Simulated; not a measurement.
Polarisability of the radon ion Rn3+, [Hg] 6p3, at imaginary frequency. Calculated with a radial shooting solver on a logarithmic mesh with Libxc functionals: scalar-relativistic Kohn-Sham, PBE, spin-unpolarised, spherical densities, finite nucleus; Fermi nuclear charge, rms radius 5.6915 fm. Response by self-consistent Sternheimer equations with the Hartree and adiabatic LDA kernel, the relativistic mass of each level held fixed and spin-orbit coupling left out.

| w (hartree) | alpha1(iw) (bohr^3) |
|---|---|
| 0.00266 | 11.28 |
| 0.0143 | 11.28 |
| 0.0360 | 11.25 |
| 0.0697 | 11.18 |
| 0.118 | 11.00 |
| 0.186 | 10.62 |
| 0.280 | 9.899 |
| 0.413 | 8.714 |
| 0.605 | 7.065 |
| 0.892 | 5.188 |
| 1.35 | 3.454 |
| 2.12 | 2.085 |
| 3.59 | 1.080 |
| 6.94 | 0.4183 |
| 17.5 | 0.1004 |

Static values: alpha1 = 11.28 bohr^3 (1.672 angstrom^3; uncoupled 18.63). C6 = 82.34, triple-dipole C9 = 649.1 atomic units. One-pole (London) frequency 4 C6 / (3 alpha1^2) = 0.863 hartree, against 1.271 for minus the highest occupied eigenvalue.

The calculation behind this took 1.9 s (wall time) on one thread (processor not recorded).
